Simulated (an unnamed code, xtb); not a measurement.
One start relaxed at several levels (xtb for GFN2-xTB, else the unnamed code in def2-TZVP; the unnamed code runs unrestricted): C3H9OSi (intended: SMILES CO[Si](C)C), positions of Si3 and C5 exchanged.

```xyz
14

C      0.5670     1.5200    -1.3372
O     -0.3269     0.4421    -1.4275
Si     0.8987    -1.6674     0.2135
C     -1.5107     0.0253     1.2246
C     -0.6663    -0.7110    -0.3220
H      1.5984     1.1597    -1.2908
H      0.3630     2.1271    -0.4498
H      0.4395     2.1345    -2.2296
H     -1.9542    -0.7457     1.8463
H     -0.7865     0.5635     1.8374
H     -2.2974     0.7258     0.9538
H      1.4985    -1.0653     0.8974
H      1.5243    -1.9176    -0.6399
H      0.6525    -2.5909     0.7236
```
Charge 0, spin multiplicity 2.

Bonds are judged by distance (1.2 times the sum of covalent radii, 1.32 for bridging hydrogen, 1.5 where pieces are held stiffly; atoms across a flat four-ring of two O, N, S or halogen bridges, and doubly bridged s-block atoms, are not joined).

The multiplicity alone is fixed; the levels may sit in different spatial states.

```csv
level,first stationary point,lowering from it (kcal/mol),final structure,point group,C–C bonds (Å),C–O bonds (Å),C–Si bonds (Å),lowest mode (cm⁻¹),"rough cost (core-s, shared machine)"
GFN2-xTB,minimum,0.0,CO[C](C)[SiH3],C1,1.492,1.367 to 1.400,1.850,46,-
PBE,minimum,0.0,CO[C](C)[SiH3],C1,1.492,1.373 to 1.427,1.860,65,500
PBE0,minimum,0.0,CO[C](C)[SiH3],C1,1.486,1.358 to 1.409,1.851,70,900
```

GFN2-xTB: Another start of this set ends 20.9 kcal/mol lower at this level (the intended structure, SMILES CO[Si](C)C; Cs).
GFN2-xTB: This xTB method has no spin polarisation; the multiplicity only sets the occupations.
PBE: Another start of this set ends 48.3 kcal/mol lower at this level (the intended structure, SMILES CO[Si](C)C; C1).
PBE, PBE0: At the end point <S²> = 0.75.
PBE0: Another start of this set ends 49.4 kcal/mol lower at this level (the intended structure, SMILES CO[Si](C)C; C1).
